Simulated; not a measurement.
Values are calculated unless marked as measured or tabulated.
All-electron atom: Ho V in [Kr] 4d10 4f9.25 5s2 5p5.75 (fractional occupations, a model configuration).

Code: a radial shooting solver on a logarithmic mesh with Libxc functionals. Model: scalar-relativistic Kohn-Sham, PBE, spin-polarised, spherical densities, finite nucleus; open shells are filled with parallel spins first (spin-orbit coupling, left out, can overturn this in heavy ions); Fermi nuclear charge, rms radius 5.2022 fm.

Energy parts (hartree):
total: -12611.9239
kinetic: 13637.5937
electron-nucleus: -30785.2957
Hartree: 4804.3951
exchange-correlation: -268.6171

Orbitals (lengths in bohr, moments of r in powers of bohr; r(max) is where P^2 peaks):
\begin{tabular}{lrrrr}
orbital & occ. & eigenvalue (hartree) & r(max) & <r> \\ \hline
1s up & 1 & -2041.050 & 0.01312 & 0.02074 \\
1s down & 1 & -2041.049 & 0.01312 & 0.02074 \\
2s up & 1 & -343.0408 & 0.07462 & 0.08810 \\
2s down & 1 & -343.0387 & 0.07462 & 0.08810 \\
2p up & 3 & -304.1553 & 0.06061 & 0.07807 \\
2p down & 3 & -304.1533 & 0.06061 & 0.07807 \\
3s up & 1 & -78.21034 & 0.2113 & 0.2299 \\
3s down & 1 & -78.13147 & 0.2112 & 0.2298 \\
3p up & 3 & -66.32421 & 0.2078 & 0.2290 \\
3p down & 3 & -66.24545 & 0.2077 & 0.2288 \\
3d up & 5 & -51.22367 & 0.1697 & 0.2080 \\
3d down & 5 & -51.16346 & 0.1696 & 0.2078 \\
4s up & 1 & -17.09420 & 0.4835 & 0.5179 \\
4s down & 1 & -16.92584 & 0.4834 & 0.5180 \\
4p up & 3 & -13.17186 & 0.5050 & 0.5484 \\
4p down & 3 & -13.00607 & 0.5049 & 0.5487 \\
4d up & 5 & -7.86918 & 0.5218 & 0.5923 \\
4d down & 5 & -7.70607 & 0.5218 & 0.5931 \\
5s up & 1 & -3.59145 & 1.110 & 1.222 \\
5s down & 1 & -3.50669 & 1.118 & 1.234 \\
5p up & 3 & -2.60251 & 1.248 & 1.400 \\
5p down & 2.75 & -2.53772 & 1.260 & 1.417 \\
4f up & 7 & -2.06164 & 0.5149 & 0.7444 \\
4f down & 2.25 & -1.91097 & 0.5167 & 0.7605 \\
5d up & 0 & -1.40449 & 1.605 & 1.883 \\
5d down & 0 & -1.37050 & 1.632 & 1.918 \\
6s up & 0 & -1.22343 & 2.577 & 2.736 \\
6s down & 0 & -1.20735 & 2.604 & 2.764 \\
\end{tabular}

The highest occupied level is 4f down at -52.000 eV. Summed over all electrons, <r^2> = 30.57 bohr^2, which gives a Langevin (diamagnetic) susceptibility term of -24.2 x 10^-6 cm^3/mol. The electron density at the nucleus is 8.474e+05 e/bohr^3 (large components only). The density falls to 0.001 e/bohr^3 at r = 3.01 bohr. The spin density at the nucleus is 0.57 e/bohr^3 (1s -0.16, 2s -0.95, 3s -15.30, 4s 3.94, 5s 13.04).

Run time: the calculation behind this took 0.26 s of wall time on one thread of Arm Neoverse V2. The host was shared with other jobs, which can slow a run.
